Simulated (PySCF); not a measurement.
Al2(mu-F)2(H)4 (Al2F2H4), SMILES [F][AlH2].[F][AlH2] (of the two monomers; the molecule is their bridged dimer), neutral, multiplicity 1. Atoms are numbered in the order given.

```xyz
8

Al     0.0000     0.0000    -1.4144
Al     0.0000     0.0000     1.4144
F      0.0000     1.1887     0.0000
H     -1.4165     0.0000    -2.0995
H      1.4165     0.0000    -2.0995
F      0.0000    -1.1887     0.0000
H     -1.4165     0.0000     2.0995
H      1.4165     0.0000     2.0995
```
Charge 0, spin multiplicity 1.

Coordinates come from a ωB97X-D3(BJ)/def2-SVP optimisation. The isomer is the one that the SMILES or the coordinates give; other isomers of the formula were not compared.

Two levels are set side by side: PBE/pcSseg-1 (PySCF) and PBE0/pcSseg-1 (PySCF). GIAO shifts against CFCl3 (¹⁹F), TMS (¹H) at the same level; non-relativistic, no solvent, atoms listed together averaged. Differences are taken from unrounded values.

```csv
quantity,PBE
"δ(¹⁹F) of F3, F6 (ppm)",-211.4
"δ(¹H) of H4, H5, H7, H8 (ppm)",4.87
```

Task: These are the PBE values. What does PBE0 give? (Estimate from the structure and the level; the computed values follow.)

Result: 
```csv
quantity,PBE0,PBE minus PBE0
"δ(¹⁹F) of F3, F6 (ppm)",-191.6,-19.9
"δ(¹H) of H4, H5, H7, H8 (ppm)",4.70,0.18
```

Rough cost on one machine, each run with all the roots and properties that it gave: PBE0 against PBE within a factor of 2.
